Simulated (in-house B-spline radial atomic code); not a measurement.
Ionisation energies along the 72-electron series, configuration [Xe] 4f14 5d4, as differences of self-consistent energies. NIST's values go from ground level to ground level; the uncertainty of those that are theory runs from under 0.1 % in few-electron ions to several per cent in heavy many-electron ones. Computed with an all-electron radial atomic-structure program (B-spline basis): non-relativistic Hartree-Fock, average of the configuration, point nuclei.

This level leaves out relativity, spin-orbit splitting included, which matters for heavy ions.

| ion | configuration after | ionisation energy (eV) | IE/(q+1)² (eV) | -ε less Coulomb ΔSCF (eV) | tabulated value (eV) | tabulated kind | computed minus tabulated (eV) |
| --- | --- | --- | --- | --- | --- | --- | --- |
| Th18+ | [Xe] 4f14 5d3 | 422.0 | 1.169 | 0.71009 | 424 | tabulated theory | -2.0 |
| Pa19+ | [Xe] 4f14 5d3 | 457.4 | 1.1435 | 0.71216 | 460 | tabulated theory | -2.6 |
| U20+ | [Xe] 4f14 5d3 | ? | ? | ? | ? | tabulated theory | ? |
| Np21+ | [Xe] 4f14 5d3 | 531.6 | 1.0984 | 0.71664 | 535 | tabulated theory | -3.4 |
| Pu22+ | [Xe] 4f14 5d3 | 570.5 | 1.0784 | 0.719 | 575 | tabulated theory | -4.5 |
| Am23+ | [Xe] 4f14 5d3 | ? | ? | ? | ? | tabulated theory | ? |
| Cm24+ | [Xe] 4f14 5d3 | 651.6 | 1.0426 | 0.72389 | 657 | tabulated theory | -5.4 |
| Bk25+ | [Xe] 4f14 5d3 | 693.9 | 1.0265 | 0.72639 | 700 | tabulated theory | -6.1 |
| Cf26+ | [Xe] 4f14 5d3 | 737.3 | 1.0114 | 0.72892 | 744 | tabulated theory | -6.7 |
| Es27+ | [Xe] 4f14 5d3 | 781.9 | 0.99734 | 0.73146 | 790 | tabulated theory | -8.1 |
| Fm28+ | [Xe] 4f14 5d3 | ? | ? | ? | ? | tabulated theory | ? |
| Md29+ | [Xe] 4f14 5d3 | 874.5 | 0.97162 | 0.73656 | 885 | tabulated theory | -10.5 |
| No30+ | [Xe] 4f14 5d3 | 922.4 | 0.95985 | 0.73911 | 934 | tabulated theory | -11.6 |
| Lr31+ | [Xe] 4f14 5d3 | 971.5 | 0.94874 | 0.74165 | 985 | tabulated theory | -13.5 |
| Rf32+ | [Xe] 4f14 5d3 | 1021.7 | 0.93822 | 0.74417 | 1036 | tabulated theory | -14.3 |

(1) Fill in the row of U20+.

(2) Fill in the row of Am23+.

(3) Fill in the row of Fm28+.

Results:

(1) ionisation energy (eV): 493.9; IE/(q+1)² (eV): 1.12; -ε less Coulomb ΔSCF (eV): 0.71435; tabulated value (eV): 497; computed minus tabulated (eV): -3.1.

(2) ionisation energy (eV): 610.5; IE/(q+1)² (eV): 1.0598; -ε less Coulomb ΔSCF (eV): 0.72142; tabulated value (eV): 616; computed minus tabulated (eV): -5.5.

(3) ionisation energy (eV): 827.6; IE/(q+1)² (eV): 0.98409; -ε less Coulomb ΔSCF (eV): 0.73401; tabulated value (eV): 837; computed minus tabulated (eV): -9.4.

Timing: 30 timed runs behind this needed 0.07 to 0.12 s of wall time each (median 0.11 s), on one thread (processor not recorded).
